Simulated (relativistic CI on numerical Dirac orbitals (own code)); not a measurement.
Radial Dirac CI calculation of Mt⁴⁷⁺: levels, rates and radial parameters.

Command:

```sh
python run_levels.py task.json out
```

Input:

```
atom Mt  Z=109  charge=47  electrons=62
nucleus A=277  rms_radius_fm=6.0196
hamiltonian dirac-coulomb  breit=on  qed=on  c_scale=1
orbitals kli  potential=per-configuration
slater_scale 1
correlation none
mixing on
configurations
  [Kr] 4d10 4f14 5s2
  [Kr] 4d10 4f14 5s 5p
  [Kr] 4d10 4f14 5p2
  [Kr] 4d10 4f14 5s 5d
  [Kr] 4d10 4f14 5s 5f
  [Kr] 4d10 4f14 5d2
  [Kr] 4d10 4f12 5s2 5p2
  [Kr] 4d10 4f14 5s 5g
  [Kr] 4d10 4f14 5p 5d
  [Kr] 4d10 4f13 5s2 5p
  [Kr] 4d10 4f13 5s 5p2
  [Kr] 4d10 4f14 5f2
  [Kr] 4d10 4f14 5p 5f
  [Kr] 4d10 4f12 5s2 5d2
  [Kr] 4d10 4f14 5g2
  [Kr] 4d10 4f13 5s 5p 5d
  [Kr] 4d10 4f14 5s 6s
  [Kr] 4d10 4f13 5s2 5d
  [Kr] 4d10 4f14 5p 5g
  [Kr] 4d10 4f14 5d 5f
  [Kr] 4d10 4f12 5s2 5f2
  [Kr] 4d10 4f14 5s 6p
  [Kr] 4d8 4f14 5s2 5p2
  [Kr] 4d10 4f13 5s 5p 5f
  [Kr] 4d9 4f14 5s 5p2
  [Kr] 4d10 4f13 5s 5d2
  [Kr] 4d10 4f13 5s2 5f
  [Kr] 4d10 4f14 5d 5g
  [Kr] 4d10 4f12 5s2 5p 5d
  [Kr] 4d9 4f14 5s2 5p
  [Kr] 4d10 4f14 5s 6d
  [Kr] 4d10 4f12 5s2 5g2
  [Kr] 4d10 4f13 5s 5p 5g
  [Kr] 4d10 4f13 5s 5d 5f
  [Kr] 4d10 4f13 5s2 6s
  [Kr] 4d9 4f14 5s 5p 5d
  [Kr] 4d10 4f14 5s 6f
  [Kr] 4d8 4f14 5s2 5d2
  [Kr] 4d10 4f14 5f 5g
  [Kr] 4d10 4f12 5s2 5p 5f
end
```

Hardware: one thread of Neoverse-V2, on a shared host. Rates were computed among at most 200 levels.

Problem. How large is the problem, and how long does it take?

Solution. 6433 determinants at the lowest M give 6433 levels; 317 SCF iterations in all; about 8 s of CPU and 0.28 GiB at the peak.
